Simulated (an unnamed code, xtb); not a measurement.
PBE against B3LYP (VWN5) for H9Si4 (SMILES [SiH3][Si]([SiH3])[SiH3]), multiplicity 2. Each level is taken at its own relaxed geometries (xtb for GFN2-xTB; the unnamed code for the rest; where no basis is named, def2-TZVP; DFT functionals carry a dispersion term only where D3 is named).

The structure compared is the lowest at B3LYP (VWN5) among those that both levels reach and that pass the checks made (modes over 15 cm⁻¹, clear bonding, no singlet with degenerate open orbitals and, where defined, T1 under 0.022 for singlets or 0.03 for open shells and <S²> within 0.1 of the pure value). Its geometry at B3LYP (VWN5):

```xyz
13

Si    -0.6092     2.2119     0.0465
Si    -0.0158     0.0120    -0.4892
Si     2.2186    -0.5766    -0.1169
Si    -1.6120    -1.6331    -0.0162
H      0.3751     3.1527    -0.5431
H     -0.6469     2.4397     1.5152
H     -1.9535     2.5150    -0.5035
H      3.1113     0.4390    -0.7278
H      2.4971    -1.8963    -0.7353
H      2.5405    -0.6655     1.3318
H     -1.7550    -1.8715     1.4443
H     -1.2175    -2.9118    -0.6575
H     -2.9326    -1.2154    -0.5485
```
Charge 0, spin multiplicity 2.

```json
[
 {"quantity": "mean Si–H bond (Å)", "GFN2-xTB": "1.468", "PBE": "1.498", "B3LYP (VWN5)": "1.485", "PBE − B3LYP (VWN5)": "+0.013"},
 {"quantity": "mean Si–Si bond (Å)", "GFN2-xTB": "2.316", "PBE": "2.336", "B3LYP (VWN5)": "2.341", "PBE − B3LYP (VWN5)": "-0.005"},
 {"quantity": "highest mode (cm⁻¹)", "GFN2-xTB": "2218", "PBE": "2165", "B3LYP (VWN5)": "2222", "PBE − B3LYP (VWN5)": "-57"},
 {"quantity": "harmonic zero-point energy (kcal/mol)", "GFN2-xTB": "44.55", "PBE": "45.57", "B3LYP (VWN5)": "47.23", "PBE − B3LYP (VWN5)": "-1.66"}
]
```

The ab initio and DFT runs are unrestricted. Only some starts were tried; other isomers or loose complexes may lie lower. Modes are matched by rank, not by symmetry. 

B3LYP (VWN5) is itself an approximate functional, so these are differences between two approximations. Differences are taken before rounding.
Like structures have the same bonds, angles within 12° and torsions within 30°; open shells and d-metal species must also agree within 0.045 Å and 12 % in the top mode, and such a diatomic may not be both longer by over 0.015 Å and stiffer by over 3 % at one level, to screen out the grossest mismatches of electronic state.
GFN2-xTB: This xTB method has no spin polarisation; the multiplicity only sets the occupations.
Bonds are judged by distance (1.2 times the sum of covalent radii, 1.32 for bridging hydrogen, 1.5 where pieces are held stiffly; atoms across a flat four-ring of two O, N, S or halogen bridges, and doubly bridged s-block atoms, are not joined).
